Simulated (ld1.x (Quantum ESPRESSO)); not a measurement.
# mendelevium ultrasoft: all-electron and pseudo phase curves

mendelevium, ultrasoft, made with ld1.x (Quantum ESPRESSO) 7.5 (BLYP, scalar-relativistic). Core [Xe] 4f14 5d10, reference 5f13 6s2 6p6 6d0 7s1 7p0 (charge +1). Waves: 6s (bound): rcut 1.55, rcutus 1.90 bohr; 7s (bound): rcut 1.55, rcutus 1.90 bohr; 6p (bound): rcut 2.05, rcutus 2.60 bohr; 7p (bound, empty): rcut 2.05, rcutus 2.60 bohr; 6d (bound, empty): rcut 2.45, rcutus 3.10 bohr; 6d channel at 0.05 Ry: rcut 2.45, rcutus 3.10 bohr; 5f (bound): rcut 0.75, rcutus 0.95 bohr; 5f channel at 3.85 Ry: rcut 0.75, rcutus 0.95 bohr. Local part: all-electron potential smoothed inside 1.05 bohr (lloc = -2). Core correction: Bessel-smoothed model core inside 0.85 bohr. Augmentation charge: PSQ, inside the norm-conserving radii.

The phase is arctan(r·u′/u) with u = r·R(r), unwrapped; energies in Ry, scanned from -7 to 5 Ry. A pole is an energy at which the radial function vanishes at the test radius. The pseudo phase is shifted by a multiple of π to meet the all-electron one at the reference energy, and phase errors are pseudo minus all-electron; the curves can meet again beyond the range given. Levels narrower than the energy grid can be missing from the lists of poles.

```json
{"channel": "s", "radius (bohr)": "3.33", "reference energy (Ry)": "-0.72", "poles, all-electron": "-5.04, 0.58", "poles, pseudo": "-5.04, 0.58, 4.67", "unbroken range about the reference energy with phases within 0.05 rad": "below 2.6", "phase error 1 Ry above the reference energy (rad)": "+0.000"}
{"channel": "p", "radius (bohr)": "3.33", "reference energy (Ry)": "-0.38", "poles, all-electron": "-2.30, 2.11", "poles, pseudo": "-2.29, -1.54, 0.47, 4.58", "unbroken range about the reference energy with phases within 0.05 rad": "-1.2 to -0.2", "phase error 1 Ry above the reference energy (rad)": "-0.612"}
{"channel": "d", "radius (bohr)": "3.33", "reference energy (Ry)": "-0.45", "poles, all-electron": "0.12, 4.41", "poles, pseudo": "0.12, 4.17", "unbroken range about the reference energy with phases within 0.05 rad": "below 1.7", "phase error 1 Ry above the reference energy (rad)": "-0.000"}
{"channel": "f", "radius (bohr)": "3.33", "reference energy (Ry)": "-0.89", "poles, all-electron": "-0.87, 2.57", "poles, pseudo": "-0.87, 2.57", "unbroken range about the reference energy with phases within 0.05 rad": "the whole range", "phase error 1 Ry above the reference energy (rad)": "+0.000"}
```

The ghost test of this file was not conclusive. Its overlap operator is not positive definite in a basis up to 400 Ry (lowest eigenvalue s -0.30, p -0.37), so the file is unfit for use: the generalised eigenproblem breaks down once the basis is large enough, and its test numbers describe a broken file.

Phases in the s channel:

| E (Ry) | all-electron | pseudo |
| --- | --- | --- |
| -7.00 | 1.447 | 1.447 |
| -6.48 | 1.441 | 1.441 |
| -5.96 | 1.433 | 1.433 |
| -5.44 | 1.423 | 1.423 |
| -4.92 | -1.716 | -1.716 |
| -4.40 | -1.735 | -1.735 |
| -3.88 | -1.751 | -1.751 |
| -3.36 | -1.772 | -1.772 |
| -2.84 | -1.801 | -1.801 |
| -2.32 | -1.847 | -1.847 |
| -1.80 | -1.936 | -1.936 |
| -1.28 | -2.180 | -2.179 |
| -0.76 | -3.451 | -3.451 |
| -0.24 | -4.447 | -4.447 |
| 0.28 | -4.653 | -4.653 |
| 0.80 | -4.747 | -4.746 |
| 1.32 | -4.817 | -4.816 |
| 1.84 | -4.897 | -4.893 |
| 2.36 | -5.034 | -5.014 |
| 2.88 | -5.455 | -5.311 |
| 3.40 | -6.971 | -6.323 |
| 3.92 | -7.534 | -7.147 |
| 4.44 | -7.686 | -7.085 |
| 4.96 | -7.757 | -8.243 |

Run time: the run behind this took 6.5 s of wall time on one thread (processor not recorded).
